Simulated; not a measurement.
All-electron atom: Cf49+ in [Kr] 4d10 4f3. Method: scalar-relativistic Kohn-Sham, LDA (Slater exchange, Perdew-Wang correlation), spin-polarised, spherical densities, point nucleus; open shells are filled with parallel spins first (spin-orbit coupling, left out, can overturn this in heavy ions); computed with a radial shooting solver on a logarithmic mesh with Libxc functionals. Some entries of the table are withheld. Estimate them.

orbital  occ.  eigenvalue (hartree)  <r> (bohr)
1s down     1             -5072.642     0.01237
1s up       1             -5072.642     0.01237
2s up       1             -1040.195     0.05192
2s down     1             -1040.182     0.05191
2p up       3             -858.2186     0.04936
2p down     3             -858.2063     0.04936
3s up       1             -329.2403      0.1336
3s down     1             -329.0289      0.1335
3p up       3             -279.3063      0.1391
3p down     3             -279.0791      0.1390
3d up       5             -240.9434      0.1267
3d down     5             -240.7623      0.1267
4s up       1             -140.8127      0.2753
4s down     1             -140.5274      0.2755
4p up       3             -123.3300      0.2940
4p down     3             -123.0692      0.2943
4d up       5             -108.2868      0.2954
4d down     5             -108.0272      0.2957
4f up       3                   (1)      0.2731
4f down     0                   (2)      0.2734

Answer. 
(1) 4f up eigenvalue (hartree): -94.51978
(2) 4f down eigenvalue (hartree): -94.20761

Run time: the run behind this took 0.22 s (wall time) on one thread (processor not recorded).
